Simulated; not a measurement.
A run on C$_{2}$H$_{4}$CuNS (`CC#[N+][Cu-][SH]`) with other settings.

```yaml
crystal:
  periodic: [false, false, false]
  atoms:
    - {symbol: C, position_ang: [1.359470, -1.784516, 0.601559]}
    - {symbol: C, position_ang: [0.470226, -0.736284, 0.141052]}
    - {symbol: N, position_ang: [-0.164452, 0.149918, -0.201054]}
    - {symbol: Cu, position_ang: [-1.371232, 1.468227, -0.732241]}
    - {symbol: S, position_ang: [-2.682694, 2.935915, -1.388561]}
    - {symbol: H, position_ang: [0.883479, -2.289736, 1.488740]}
    - {symbol: H, position_ang: [1.489183, -2.470348, -0.196601]}
    - {symbol: H, position_ang: [2.345659, -1.390190, 0.803751]}
    - {symbol: H, position_ang: [-2.222222, 3.912552, -0.651941]}
basis:
  gaussian: {orbitals: cc-pVDZ, fitting: {mean_field: cc-pVTZ-jkfit}}
magnetization: {spin_polarized: false, initial_magnetization: 2}
hamiltonian: {xc: {name: HSE06}, dispersion: d4}
scf: {lower_state_search: light}
output: {forces: true}
```

```sh
$ dft run in.yaml --threads 4 --pin off --events-out ev --progress --plain --max-ram 10444MiB
```

It prints (some lines left out):

```
Functional definition: HSE06
Error: <dir> the basis set cc-pVTZ-JKFIT has no functions for Cu
```
